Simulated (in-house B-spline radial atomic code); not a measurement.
A run on neutral protactinium that did not converge. Method: Dirac-Kohn-Sham CAM-B3LYP, spherical fractional occupations, Fermi nucleus of rms radius 5.69952 fm; computed with an all-electron radial atomic-structure program (B-spline basis).

Command:
```bash
python run_scf.py task.json out
```
Settings (nuclear radius in fm, mass in u):
```
Z                91
configuration    [Rn] 5f2 6d1 7s2
hamiltonian      dirac
method           camb3lyp
spin_polarised   False
nucleus          fermi
rms_radius       5.69952
atomic_mass      231.03588
speed_of_light   137.035999084
```

First and last ten iterations of the last attempt (damped for 15 steps, keeping 80 % of the old Fock matrix, then DIIS):
```
 iter        energy (Eh)    residual
    1      -27282.520219    1.45e+00
    2      -27284.839811    1.73e-01
    3      -27285.519795    1.20e-01
    4      -27285.900996    8.14e-02
    5      -27286.110894    5.51e-02
    6      -27286.224338    4.14e-02
    7      -27286.284477    3.13e-02
    8      -27286.315741    2.36e-02
    9      -27286.331701    1.79e-02
   10      -27286.339732    1.36e-02
  111      -27286.347860    9.71e-04
  112      -27286.347820    1.07e-03
  113      -27286.347470    1.74e-03
  114      -27286.345230    3.78e-03
  115      -27286.346673    2.64e-03
  116      -27286.347590    1.52e-03
  117      -27286.347573    1.55e-03
  118      -27286.347142    2.14e-03
  119      -27286.347079    2.19e-03
  120      -27286.347524    1.61e-03
 not converged after 120 iterations
```

The smallest residual met was 1.8e-04; the threshold is about 9e-07. No energy from this run should be used. Cost of the run: 3.6 min on 1 thread of Arm Neoverse V1, on a shared host.
